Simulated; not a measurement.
`C=N[SiH2][AlH][SiH3]` and `C=N[SiH2]NC` differ in one atom or group.

PBE0-D4/def2-TZVP geometries, multiplicity 1. Each molecule was computed in one conformer, which needn't be the lowest.

```
                             property  `C=N[SiH2][AlH][SiH3]`
 HOMO–LUMO gap (PBE0/def2-TZVPP) / eV                    4.76
LUMO energy (ωB97M-V/def2-TZVPP) / eV                   -0.68
   LUMO energy (PBE0/def2-TZVPP) / eV                   -2.34
HOMO energy (ωB97M-V/def2-TZVPP) / eV                   -9.00
   HOMO energy (PBE0/def2-TZVPP) / eV                   -7.10
    LUMO energy (PBE/def2-TZVPP) / eV                   -3.11
```

Give the same properties after the change, and the shifts. (An estimate is asked.)

Computed: 
```tsv
property	`C=N[SiH2]NC`	shift
HOMO–LUMO gap (PBE0/def2-TZVPP) / eV	6.00	1.24
LUMO energy (ωB97M-V/def2-TZVPP) / eV	1.41	2.09
LUMO energy (PBE0/def2-TZVPP) / eV	-0.78	1.56
HOMO energy (ωB97M-V/def2-TZVPP) / eV	-9.12	-0.12
HOMO energy (PBE0/def2-TZVPP) / eV	-6.79	0.31
LUMO energy (PBE/def2-TZVPP) / eV	-1.90	1.21
```

With PBE0 the HOMO rises by 0.31 eV and the LUMO rises by 1.56 eV, so the gap widens by about 1.25 eV. PBE moves the HOMO by 0.33 eV and ωB97M-V by -0.12 eV.

Positive LUMOs are unbound, so they and the gaps depend on the basis.

Wall-clock times of runs on species here (13 atoms): PBE0-D4/def2-TZVPP single point (2 runs), 2.6 to 5 s each; wB97M-V/def2-TZVPP single point (2 runs), 11 to 18 s each; PBE0-D4/def2-TZVP relaxation (2 runs), 37 s to 4 min each. They ran on 4 threads of Arm Neoverse V1 or Arm Neoverse V2. The hosts were shared, and the program was a development build.
